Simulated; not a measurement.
Species: neutral copernicium. Configuration: [Rn] 5f14 6d10 7s2 (a chosen configuration; the ground configuration is not known). Calculated with a radial shooting solver on a logarithmic mesh with Libxc functionals: non-relativistic Kohn-Sham, PBE, spin-polarised, spherical densities, point nucleus; relativity is left out, which matters for an element this heavy.

Normalised radial functions P(r) = r R(r), r in bohr:

r,6p,6d,7s
0.002233,0.0073,0.0001,0.0269
0.003609,0.0177,0.0004,0.0366
0.00588,0.0412,0.0016,0.0438
0.009502,0.0870,0.0060,0.0391
0.01536,0.1585,0.0205,0.0101
0.02482,0.2192,0.0608,-0.0428
0.04043,0.1456,0.1453,-0.0689
0.06534,-0.1474,0.2242,0.0127
0.1056,-0.2791,0.1036,0.0973
0.172,0.2453,-0.2515,-0.0640
0.278,0.2207,-0.1270,-0.0724
0.4492,-0.5871,0.4322,0.1851
0.726,0.2645,-0.0359,-0.1436
1.183,1.0766,-0.8414,-0.1799
1.911,0.4837,-0.6985,0.4099
3.089,0.0611,-0.2522,0.6045
5.032,0.0015,-0.0397,0.3175
8.132,0.0000,-0.0020,0.0660

6p: eigenvalue -52.569 eV, 4 radial nodes at r = 0.0529, 0.143, 0.313, 0.664 bohr, <r> = 1.26 bohr, 90 % of the charge inside 1.80 bohr. 6d: eigenvalue -12.325 eV, 3 radial nodes at r = 0.123, 0.307, 0.713 bohr, <r> = 1.66 bohr, 90 % of the charge inside 2.51 bohr. 7s: eigenvalue -4.853 eV, 6 radial nodes at r = 0.0170, 0.0623, 0.150, 0.312, 0.627, 1.39 bohr, <r> = 3.40 bohr, 90 % of the charge inside 5.07 bohr.

Timing: the calculation behind this took 0.35 s on one thread (processor not recorded).
